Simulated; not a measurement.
Consider the substitution at a C–N bond: `CNC(F)(F)F` + `OB(O)S` → `OB(O)SC(F)(F)F` + CH₃NH₂.

Computed with an electronic-structure code on PBE0-D4/def2-TZVP structures; ΔE is electronic, products minus reactants. CCSD(T)/CBS adds triple-zeta CCSD(T) − MP2 to the extrapolated MP2 energy (def2 sets, frozen cores). Functionals use def2-TZVPP. B3LYP here is the variant with VWN-RPA as its local correlation; programs differ in this. One conformer a species, not always the lowest.

| level | ΔE (kJ/mol) | difference from CCSD(T)/CBS |
| --- | --- | --- |
| PBE-D4 | 40.1 | -8.9 |
| r2SCAN-D4 | 47.4 | -1.6 |
| PBE0-D4 | 49.1 | 0.1 |
| B3LYP-D4 | 45.9 | -3.1 |
| ωB97M-V | 48.7 | -0.3 |
| PBE | 42.3 | -6.7 |
| r2SCAN | 48.1 | -0.9 |
| B3LYP | 49.6 | 0.6 |
| SCS-MP2/def2-TZVPP | 53.2 | 4.2 |
| CCSD/def2-TZVPP | 57.4 | 8.4 |
| CCSD(T)/def2-TZVPP | 53.8 | 4.8 |
| HF/def2-QZVPP | 69.6 | 20.6 |
| MP2/def2-QZVPP | 49.5 | 0.5 |
| SCS-MP2/def2-QZVPP | 50.5 | 1.5 |
| HF/CBS(def2) | 69.5 | 20.5 |
| MP2/CBS(def2) | 47.7 | -1.3 |
| CCSD(T)/CBS | 49.0 | 0 |

Largest T1 diagnostic among the species: 0.013.

The D4 term adds −3.6 kJ/mol with B3LYP and −2.0 kJ/mol with PBE0; it sums over pairs of atoms, weighted by their polarisabilities, and B3LYP, whose exchange is more repulsive, gets the larger term. From PBE to PBE0 (25 % exact exchange), in def2-TZVPP and without D4, ΔE moves by +8.8 kJ/mol. In def2-TZVPP, CCSD(T) changes the Hartree–Fock value by −16.4 kJ/mol (the triples alone add −3.7 kJ/mol) and MP2 changes it by −17.7 kJ/mol.

CCSD(T)/CBS has its own doubt, a few kJ/mol and more with outer-core shells, so smaller differences from it don't rank the levels.

Wall-clock times of runs on species here (7 to 10 atoms): PBE-D4/def2-TZVPP single point (4 runs), 1.1 to 7 s each on 2 to 4 threads, plus one NVIDIA H100 GPU for one of the runs; PBE0-D4/def2-TZVP vibrational analysis (3 runs), 25 s to 2.9 min each on 2 to 4 threads. They ran on AMD EPYC 7R13 or Intel Xeon Platinum 8259CL (where recorded). Some hosts and some GPUs were shared, and the program was a development build.
